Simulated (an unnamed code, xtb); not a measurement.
## Isomers of C4H7NSe in order of energy

10 gas-phase structures of C4H7NSe, from a drawn sample of its isomers (lower ones may exist). Each was relaxed with GFN2-xTB; where two conformers were screened, the lower at r2SCAN-D4/def2-SVP is listed:

A. `CC[Se]CC#N`, a singlet
B. `N[C@@H]1C=C[Se]C1`, a singlet
C. `C1=NCC[Se]C1`, a singlet
D. `C[C@H]([SeH])CC#N`, a singlet
E. `CC(C)([SeH])C#N`, a singlet
F. `[SeH][C@@H]1CC=NC1`, a singlet
G. `C[C@H](C#N)C[SeH]`, a singlet
H. `N#CCCC[SeH]`, a singlet
I. `C[Se][C@H](C)C#N`, a singlet
J. `CC[C@H]([SeH])C#N`, a singlet

Problem. Which do you expect lowest at r2SCAN-D4/def2-SVP, and how would the others follow?

Solution. Calculated order at r2SCAN-D4/def2-SVP: D (0.0), H (0.5), E (4.4), G (4.7), J (9.3), F (11.4), I (12.5), A (14.2), B (15.1), C (15.9) kJ/mol. Less than 1 kcal/mol parts D and H; H and E; E and G; J and F; F and I; I and A; A and B; B and C, so the order within those pairs means little.

Energies above the lowest of each column, in kJ/mol; the last columns are at B3LYP-D3(BJ)/def2-SVP geometries and were run for some of them only (a dash: not run or not comparable):

```tsv
structure	GFN2-xTB	HF/STO-3G	r2SCAN-D4/def2-SVP	B3LYP-D3(BJ)/def2-SVP	CCSD(T)/def2-SVP + ΔMP2/def2-TZVPP
D	60.2	14.2	0.0	0.0	0.0
H	61.7	10.5	0.5	0.3	2.0
E	61.2	20.0	4.4	6.2	2.9
G	62.8	11.0	4.7	3.7	2.5
J	65.0	17.2	9.3	8.5	11.2
F	0.0	15.3	11.4	22.7	–
I	71.7	0.0	12.5	–	–
A	74.2	0.0	14.2	–	–
B	51.1	38.7	15.1	–	–
C	14.5	6.3	15.9	–	–
```

CCSD(T)/def2-SVP + ΔMP2/def2-TZVPP puts D lowest of those it was run on, with E and G and H within 1 kcal/mol; GFN2-xTB picks F, HF/STO-3G picks I. CCSD(T)/def2-SVP + ΔMP2/def2-TZVPP orders those it was run on as D (0.0), H (2.0), G (2.5), E (2.9), J (11.2) kJ/mol. Less than 1 kcal/mol parts D and H; H and G; G and E, so the order within those pairs means little. Flexible structures stand in one conformer each, not always the lowest. Frequencies (GFN2-xTB) were run for D, E, G, H, J alone. ΔMP2 is the change of the MP2 energy from the smaller to the larger basis.

Over these structures GFN2-xTB departs from r2SCAN-D4/def2-SVP by 21.4 kJ/mol on average once a common shift is removed. The r2SCAN-D4/def2-SVP energy: about 2 s on a shared host (unnamed code).

Hardware for the timed runs behind this: 4 threads of Arm Neoverse V1. The machines were shared, and the unnamed code was a development build.
